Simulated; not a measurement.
Reaction: GeH3SeF (SMILES [Se](F)[GeH3]) → GeH2SeF (SMILES F[Se][GeH2], doublet) + H (doublet) (the Ge-H bond breaks)
Each species at its own B3LYP-D3(BJ)/def2-TZVP minimum.

Total energies in hartree. UHF or UKS for unpaired electrons; spin-orbit terms are left out. Correlated methods leave the cores frozen (noble-gas shells, and filled d and f shells in the p block). No relativity. Where a partner has so few electrons that a lower coupled-cluster level is exact, that level stands in.

```tsv
species	HF/cc-pVTZ	CCSD(T)/cc-pVTZ	HF/cc-pVQZ	CCSD(T)/cc-pVQZ	CCSD(T)/cc-pVDZ	CCSDT(Q)/cc-pVDZ
1: GeH3SeF (SMILES F[Se][GeH3])	-4576.50395	-4577.08329	-4576.52178	-4577.14722	-4576.75766	-4576.75968
2: GeH2SeF (SMILES F[Se][GeH2], doublet)	-4575.89701	-4576.44900	-4575.91454	-4576.51142	-4576.12797	-4576.13033
3: H (doublet)	-0.49981	-0.49981	-0.49995	-0.49995	-0.49928	-0.49928
```

**Question.** Work out the bond dissociation energy (electronic) in kcal/mol: take Hartree-Fock from cc-pVQZ, extrapolate the CCSD(T) correlation energy as X^-3 (X = 3, 4), and add CCSDT(Q) - CCSD(T) in cc-pVDZ. 1 hartree = 627.51 kcal/mol.

**Answer.** 
Species 1: correlation (64·(-0.62544) - 27·(-0.57934))/37 = -0.65908; step -0.00202; E1 = -4576.52178 + (-0.65908) + (-0.00202) = -4577.18288
Species 2: correlation (64·(-0.59688) - 27·(-0.55199))/37 = -0.62964; step -0.00236; E2 = -4575.91454 + (-0.62964) + (-0.00236) = -4576.54654
Species 3: correlation (64·(0.00000) - 27·(0.00000))/37 = 0.00000; step +0.00000; E3 = -0.49995 + (0.00000) + (+0.00000) = -0.49995
-1·E1 +1·E2 +1·E3 = 0.13639 hartree = 85.6 kcal/mol.
